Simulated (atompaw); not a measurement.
What the settings do to the PAW (atompaw) potential of In (Z = 49)

Base potential:

indium (In), PAW, made with atompaw 4.2.0.5 (PBE, scalar-relativistic). Core [Kr] 4d10, reference 5s1 5p2. Waves: 5s (bound): rc 2.20 bohr; 5s channel at 0.35 Ry: rc 3.00 bohr; 5p (bound): rc 3.00 bohr; 5p channel at 2.9 Ry: rc 3.00 bohr. Local part: bessel scheme, radius 2.10 bohr. Core correction: smooth core density matched at 2.05 bohr. Augmentation charge: sinc compensation charge, radius 2.55 bohr; PAW radius 3.00 bohr; waves and projectors: custom rrkj gramschmidtortho.

Cutoffs, loose and tight: the cutoffs (Ry, on a coarse ladder) from which the occupation-weighted sum of valence levels, in a spherical-Bessel basis at the reference potential, stays within 10 and 1 mRy of its value at 400 Ry. They see the waves, projectors and local potential, not the compensation charge or the core. A dash means not determined.

```tsv
change	outcome	cutoff, loose	cutoff, tight	bound ghosts
base	generated	6 Ry	8 Ry	none
all radii scaled by about 0.74 (s 1.62, p 2.22 bohr); local potential bessel scheme, radius 1.56 bohr; augmentation sinc compensation charge, radius 1.88 bohr; PAW radius 2.22 bohr; waves and projectors: custom rrkj gramschmidtortho; core correction smooth core density matched at 1.52 bohr	failed: atompaw: The overlap operator has at least one negative eigenvalue!	–	–	–
all radii scaled by about 0.81 (s 1.78, p 2.44 bohr); local potential bessel scheme, radius 1.70 bohr; augmentation sinc compensation charge, radius 2.06 bohr; PAW radius 2.44 bohr; waves and projectors: custom rrkj gramschmidtortho; core correction smooth core density matched at 1.66 bohr	failed: atompaw: The overlap operator has at least one negative eigenvalue!	–	–	–
all radii scaled by about 0.89 (s 1.96, p 2.66 bohr); local potential bessel scheme, radius 1.86 bohr; augmentation sinc compensation charge, radius 2.26 bohr; PAW radius 2.66 bohr; waves and projectors: custom rrkj gramschmidtortho; core correction smooth core density matched at 1.82 bohr	generated	8 Ry	12 Ry	none
all radii scaled by about 0.93 (s 2.06, p 2.80 bohr); local potential bessel scheme, radius 1.96 bohr; augmentation sinc compensation charge, radius 2.38 bohr; PAW radius 2.80 bohr; waves and projectors: custom rrkj gramschmidtortho; core correction smooth core density matched at 1.92 bohr	generated	6 Ry	10 Ry	none
all radii scaled by about 1.06 (s 2.32, p 3.18 bohr); local potential bessel scheme, radius 2.22 bohr; augmentation sinc compensation charge, radius 2.70 bohr; PAW radius 3.18 bohr; waves and projectors: custom rrkj gramschmidtortho; core correction smooth core density matched at 2.16 bohr	generated	6 Ry	8 Ry	none
all radii scaled by about 1.13 (s 2.48, p 3.38 bohr); local potential bessel scheme, radius 2.36 bohr; augmentation sinc compensation charge, radius 2.86 bohr; PAW radius 3.38 bohr; waves and projectors: custom rrkj gramschmidtortho; core correction smooth core density matched at 2.30 bohr	generated	6 Ry	6 Ry	none
all radii scaled by about 1.15 (s 2.54, p 3.46 bohr); local potential bessel scheme, radius 2.42 bohr; augmentation sinc compensation charge, radius 2.94 bohr; PAW radius 3.46 bohr; waves and projectors: custom rrkj gramschmidtortho; core correction smooth core density matched at 2.38 bohr	generated	6 Ry	6 Ry	none
all radii scaled by about 1.23 (s 2.70, p 3.68 bohr); local potential bessel scheme, radius 2.58 bohr; augmentation sinc compensation charge, radius 3.12 bohr; PAW radius 3.68 bohr; waves and projectors: custom rrkj gramschmidtortho; core correction smooth core density matched at 2.52 bohr	failed: atompaw: The overlap operator has at least one negative eigenvalue!	–	–	–
all radii scaled by about 1.27 (s 2.80, p 3.82 bohr); local potential bessel scheme, radius 2.68 bohr; augmentation sinc compensation charge, radius 3.24 bohr; PAW radius 3.82 bohr; waves and projectors: custom rrkj gramschmidtortho; core correction smooth core density matched at 2.62 bohr	failed: atompaw: The overlap operator has at least one negative eigenvalue!	–	–	–
```

Reading the sweep of the scale of all radii (base = 1) (base included, trends over the rows without a ghost): The loose cutoff falls from 8 Ry at 0.89 to 6 Ry at 1.15. A larger radius leaves more room for a smooth pseudo-wave, so fewer plane waves are needed; a smaller one forces it to follow the all-electron wave where it bends sharply. The generation fails at 0.74, 0.81, 1.23, 1.27.

Cost: 10 timed runs behind this (4 unconverged or failed) lasted 2.8 to 3.5 s of wall time each (median 3 s), on one thread (processor not recorded).
